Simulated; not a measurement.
Pulling on the Ga1–H2 bond in FGaH4O (SMILES O.[F][GaH2]) (multiplicity 1 held, fragments rigid). Energies count from the point at 1.557 Å.
Geometry at that point (charge 0, multiplicity 1):
```xyz
7

Ga     0.355    -0.419    -0.046
H      0.628    -1.193     1.278
H      1.267    -0.187    -1.296
F     -1.414    -0.283    -0.433
O      0.038     1.628     0.612
H     -0.908     1.600     0.386
H      0.442     2.302     0.050
```

R- and RO- levels are restricted; in cc, def2 and unpolarised 6-31G sets they are followed outwards from rest. Active spaces are followed from a long bond inwards. Curves can end on different states.

Frozen-core correlation. Filled d and f shells under p-block atoms count as core.

Codes used: the program with Gaussian orbitals.

R-PBE/cc-pVTZ gives 105.83 kcal/mol for the energy at R = 4.984 Å.

Task: Predict the shift from PBE, with its sign, for: R-r2SCAN/cc-pVTZ, R-B3LYP/cc-pVTZ, R-wB97X-V/cc-pVTZ, R-MP2/cc-pVTZ, R-CCSD(T)/cc-pVTZ, SC-NEVPT2 on CASSCF(2,2)/cc-pVTZ, FIC-MRCISD+Q on CASSCF(2,2)/cc-pVTZ.

Result: R-r2SCAN/cc-pVTZ 9.99; R-B3LYP/cc-pVTZ 10.98; R-wB97X-V/cc-pVTZ 40.20; R-MP2/cc-pVTZ 12.87; R-CCSD(T)/cc-pVTZ -29.46; SC-NEVPT2 on CASSCF(2,2)/cc-pVTZ -23.75; FIC-MRCISD+Q on CASSCF(2,2)/cc-pVTZ -19.57 kcal/mol. 4 of 7 lie above PBE; the widest gap is to R-wB97X-V/cc-pVTZ. Restricted coupled cluster breaks down on a bond stretched this far, so the R-CCSD(T) value, which lies below both multireference levels, reflects a failure of the method and is not the bond's true energy.

Doubts at one or more of the structures used: a restricted determinant that unrestricted orbitals would lower (R-PBE/cc-pVTZ, R-r2SCAN/cc-pVTZ, R-B3LYP/cc-pVTZ, R-wB97X-V/cc-pVTZ, R-MP2/cc-pVTZ, R-CCSD(T)/cc-pVTZ); other coupled-cluster roots lie near (R-CCSD(T)/cc-pVTZ); T1 above 0.05 (R-CCSD(T)/cc-pVTZ).
